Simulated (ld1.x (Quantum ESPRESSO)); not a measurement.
## Building the PAW potential for Be (Z = 4) (Wu–Cohen, scalar-relativistic).

| Item | Value |
| --- | --- |
| Element | beryllium (Be) |
| Generator | ld1.x (Quantum ESPRESSO) 7.5 |
| Type | PAW |
| Functional | Wu–Cohen |
| Relativity | scalar-relativistic |
| Frozen core | none |
| Valence charge | 4 |
| Reference configuration | 1s2 2s1.75 2p0.25 |
| Partial waves | 1s (bound): rcut 0.80, rcutus 0.85 bohr; 2s (bound): rcut 0.80, rcutus 0.85 bohr; 2p (bound): rcut 3.85, rcutus 4.80 bohr; 2p channel at 0.25 Ry: rcut 3.85, rcutus 4.80 bohr |
| Local potential | all-electron potential smoothed inside 4.15 bohr (lloc = -1) |
| Core correction | none |
| Augmentation charge | BESSEL, radius 0.85 bohr |

Is a potential produced?

No. ld1.x (Quantum ESPRESSO) 7.5 stopped with "run_pseudo: Errors in PS-KS equation": the pseudo-atom solver did not find the valence states with the expected number of nodes, which is the usual sign of a ghost state. Before that it printed "Warning: n=1, l=0 expected 0 nodes, found 1".

Run time: the calculation behind this lasted 0.36 s of wall time on one thread (processor not recorded).
